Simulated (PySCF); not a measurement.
Cartesian coordinates in Å; atom numbers follow the order of the lines, from 1:
```xyz
36

Ga    1.094    0.890    0.413
C     2.939    0.157    0.396
C     3.420   -0.323    1.763
C     0.492    2.534    1.351
C    -1.000    2.833    1.234
N     0.315    0.840   -1.457
Ga   -0.999   -0.638   -1.007
C    -0.461   -2.319   -1.918
C     1.021   -2.667   -1.833
C    -2.846    0.095   -0.935
C    -3.676   -0.404    0.245
N    -0.192   -0.615    0.853
H     2.979   -0.672   -0.332
H     3.624    0.929    0.005
H     4.445   -0.732    1.735
H     2.774   -1.119    2.171
H     3.421    0.491    2.506
H     0.778    2.439    2.414
H     1.081    3.387    0.971
H    -1.621    2.010    1.627
H    -1.297    3.742    1.784
H    -1.311    2.982    0.187
H    -0.122    1.710   -1.758
H     0.994    0.593   -2.176
H    -0.776   -2.252   -2.975
H    -1.069   -3.138   -1.492
H     1.368   -2.760   -0.790
H     1.266   -3.621   -2.331
H     1.655   -1.896   -2.302
H    -3.353   -0.156   -1.883
H    -2.789    1.197   -0.912
H    -3.770   -1.503    0.247
H    -3.227   -0.123    1.212
H    -4.701    0.004    0.247
H     0.265   -1.487    1.117
H    -0.861   -0.407    1.593
```

Geometry: PBE0-D3(BJ)/def2-SVP; GIAO shifts from PySCF 2.14.0 with density-fitted response routines, gas phase, non-relativistic, averaged over equivalent atoms.

At B3LYP/pcSseg-1 (pcSseg-2 on Ga) (416 basis functions):
```tsv
atoms	δ (ppm)
Ga1/Ga7	432.7
C3/C5/C9/C11	12.8
C2/C4/C8/C10	4.6
N6/N12	25.2
H15/H16/H17/H20/H21/H22/H27/H28/H29/H32/H33/H34	1.17
H23/H24/H35/H36	0.50
H13/H14/H18/H19/H25/H26/H30/H31	0.28
```

Shifts are taken against calculated references (same method and geometry level): ⁷¹Ga (σref 1798.95) vs [Ga(H2O)6]3+; ¹³C (σref 179.24) and ¹H (σref 31.38) vs TMS; ¹⁵N (σref 263.54) against NH3.

Task: Estimate the result of repeating the calculation with PBE0/pcSseg-1 (pcSseg-2 on Ga).

Result: 
```
                                          atoms  δ at PBE0/pcSseg-1 (pcSseg-2 on Ga)  change
                                        Ga1/Ga7                                422.1   -10.6
                                   C3/C5/C9/C11                                 12.0    -0.8
                                   C2/C4/C8/C10                                  2.8    -1.8
                                         N6/N12                                 21.6    -3.6
H15/H16/H17/H20/H21/H22/H27/H28/H29/H32/H33/H34                                 1.14   -0.03
                                H23/H24/H35/H36                                 0.49   -0.01
                H13/H14/H18/H19/H25/H26/H30/H31                                 0.24   -0.04
```

Referencing at the same level of theory: [Ga(H2O)6]3+ for ⁷¹Ga (1817.03 ppm); TMS for ¹³C (184.41 ppm), ¹H (31.27 ppm); ¹⁵N (265.67 ppm) vs NH3.

The largest change is at Ga1/Ga7 (Ga bonded to 2 C, 2 N). Cost: 416 basis functions.

Relativistic effects, spin–orbit coupling among them, are left out; they matter for Ga and for the light atoms bonded to it. Experimental scales use liquid or dissolved standards, which lie at an offset from isolated NH3 (liquid NH3: subtract about 20 ppm).

Wall times with 36 atoms in the input: B3LYP/pcSseg-1 Ga:pcSseg-2 NMR shielding, 1.9 min; PBE0/pcSseg-1 Ga:pcSseg-2 NMR shielding, 2.1 min. They ran on 2 threads of Intel Xeon 6975P-C. This isn't a like-for-like benchmark. The hosts were shared with other jobs.
